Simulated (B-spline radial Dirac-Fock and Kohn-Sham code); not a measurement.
# Bk³⁺: non-radiative channels of the 4d3/2 vacancy

System: berkelium as Bk³⁺ in the configuration [Rn] 5f8, inside a Watson sphere of charge -3 and radius 1.8 Å (a model of the Madelung potential; inside it an electron's potential energy is raised by 24.0 eV).

These are calculated numbers from a radial B-spline solver; the model is independent-particle radiative and Coulomb Auger rates from relativistic LDA hole-state orbitals, with Dirac-Fock energies. Kinetic energies are configuration averages from the vacuum level; the two-hole energies are estimated from single-hole states.

```
transition  kinetic energy (eV)  width (meV)  share (%)
   N4-N6O1                 3.03          819       12.0
   N4-N7O1                17.95         60.7        0.9
   N4-N6O2                81.06          756       11.1
   N4-N7O2                95.69          112        1.6
   N4-N6O3                160.6          867       12.7
   N4-N6O4                278.0          861       12.6
   N4-N6O5                289.9          898       13.2
   N4-N7O4                292.6          911       13.4
   N4-N6P1                363.1          165        2.4
   N4-O1O4                387.6         80.3        1.2
   N4-N6P2                389.5          128        1.9
   N4-N6P3                404.3          129        1.9
   N4-O3O4                542.9          120        1.8
   N4-O4O4                659.1         78.9        1.2
   N4-O4O5                670.6          154        2.2
   N4-O4O7                796.1         66.0        1.0
```

Coster-Kronig rates are the weakest part of this model and often come out 1.5 to 2.5 times too large. Channels within a few eV of threshold rest on estimated energies and may be closed in reality. The listed channels hold 91 % of the non-radiative rate. Summed by principal shells, of 6.83 eV in all: NNO 81.5 %, NOO 10.7 %, NNP 6.9 %, NOP 0.8 %.
